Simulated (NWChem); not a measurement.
# AlH$_{4}$OF; SMILES of its parts O.[F][AlH2]

```xyz
7

Al     0.6919    -0.2164     0.0369
H      1.4507    -0.3227     1.4251
H      1.4313     0.0449    -1.3524
F     -0.7703    -1.0812    -0.0669
O     -0.4366     1.4502     0.1347
H     -1.3158     1.0369     0.0806
H     -0.3616     2.0484    -0.6210
```
Atoms are numbered in this order, from 1.

All runs: NWChem. The geometry was optimised at PBE0/def2-SVP. Core excitations by TDA in a window of 1s orbitals, non-relativistic and unshifted: absolute energies depend strongly on the exact-exchange share.

### Question
What does the run give for F K edge, B3LYP/def2-TZVP? Quantities: first 1s excitation (eV); dipole oscillator strength of the first; first state with f > 0.002 (eV); dipole oscillator strength of that state.

### Answer
```yaml
first 1s excitation (eV): 668.0
dipole_oscillator_strength_of_the_first: 0.0034
first state with f > 0.002 (eV): 668.0
dipole_oscillator_strength_of_that_state: 0.0034
```
